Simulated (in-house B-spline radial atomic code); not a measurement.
Ionisation energies with and without relativity, with size and susceptibility from the Dirac run. Dirac energy differences include first-order Breit, QED and recoil terms. NIST's values go from ground level to ground level; the uncertainty of those that are theory runs from under 0.1 % in few-electron ions to several per cent in heavy many-electron ones. Computed with an all-electron radial atomic-structure program (B-spline basis): non-relativistic Hartree-Fock and Dirac-Hartree-Fock, averages of the configuration (point nuclei without relativity, finite nuclei with it).

Some pairs differ by more than the removed electron.

```
ion      configuration     configuration after  ionisation non-relativistic (eV)  ionisation Dirac Breit and QED (eV)  tabulated value (eV)  radius at density 0.001 (bohr)  diamagnetic susceptibility (10⁻⁶ cm³/mol)
 Mg           [Ne] 3s2                [Ne] 3s1                             6.608                                6.617              7.646236                           4.586                                    -23.389
 Co       [Ar] 3d7 4s2                [Ar] 3d8                             6.198                                6.640               7.88101                           4.502                                    -30.775
 Se  [Ar] 3d10 4s2 4p4       [Ar] 3d10 4s2 4p3                                 ?                                    ?                     ?                               ?                                          ?
 Rh       [Kr] 4d8 5s1                [Kr] 4d8                                 ?                                    ?                     ?                               ?                                          ?
 In  [Kr] 4d10 5s2 5p1           [Kr] 4d10 5s2                                 ?                                    ?                     ?                               ?                                          ?
 Ta  [Xe] 4f14 5d3 6s2       [Xe] 4f14 5d3 6s1                             5.731                                6.562              7.549571                           4.963                                    -57.919
 Fr           [Rn] 7s1  [Xe] 4f14 5d10 6s2 6p6                             3.199                                3.582              4.072741                           4.838                                    -84.036
 Ra           [Rn] 7s2                [Rn] 7s1                             3.907                                4.351              5.278424                           5.572                                    -92.321
 Cm   [Rn] 5f7 6d1 7s2            [Rn] 5f7 7s2                             6.504                                4.343              5.992241                           5.314                                    -80.238
 Md      [Rn] 5f13 7s2           [Rn] 5f13 7s1                             4.445                                5.397                  6.58                           5.102                                    -71.503
```

(1) Fill in the row of Se.

(2) Fill in the row of Rh.

(3) Fill in the row of In.

Results:

(1) ionisation non-relativistic (eV): 9.940; ionisation Dirac Breit and QED (eV): 9.906; tabulated value (eV): 9.752368; radius at density 0.001 (bohr): 4.283; diamagnetic susceptibility (10⁻⁶ cm³/mol): -32.466.

(2) ionisation non-relativistic (eV): 5.712; ionisation Dirac Breit and QED (eV): 6.074; tabulated value (eV): 7.4589; radius at density 0.001 (bohr): 4.429; diamagnetic susceptibility (10⁻⁶ cm³/mol): -41.476.

(3) ionisation non-relativistic (eV): 5.191; ionisation Dirac Breit and QED (eV): 5.131; tabulated value (eV): 5.786356; radius at density 0.001 (bohr): 4.73; diamagnetic susceptibility (10⁻⁶ cm³/mol): -47.46.

Cost: 40 timed runs behind this needed 0.03 to 3.2 s of wall time each (median 0.47 s), on one thread (processor not recorded).
